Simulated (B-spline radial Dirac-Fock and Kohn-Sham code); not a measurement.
2p1/2 emission of Fr⁺

System: the Fr⁺ ion in the configuration [Xe] 4f14 5d10 6s2 6p6.

Model: a relativistic independent-particle model: LDA orbitals of the hole state, radiative multipoles to third order, Auger rates from the Coulomb interaction with a continuum orbital, Dirac-Fock energies. Program: a radial finite-basis atomic code.

```csv
line,multipole,energy (eV),width (meV),share (%)
L2-M1,E1,13246.0,66.4,2.08
L2-M3,E2,14237.0,3.07,0.0962
L2-M4,E1,14768.7,2480,77.6
L2-N1,E1,16743.9,17.7,0.555
L2-N3,E2,17059.2,0.889,0.0279
L2-N4,E1,17297.3,530,16.6
L2-N6,E2,17641.9,2.81,0.0880
L2-O1,E1,17663.6,4.29,0.134
L2-O4,E1,17839.4,89.3,2.80
L2-P1,E1,17872.1,0.789,0.0247
```

The listed lines hold 100.0 % of the radiative rate. The radiative width is 3.19 eV in the length form and 3.27 eV in the velocity form; the two differ because the transition energies are not eigenvalue differences of the potential that gave the orbitals.

Values without a named source are computed, but for edge energies of neutral atoms, which are taken from tables.
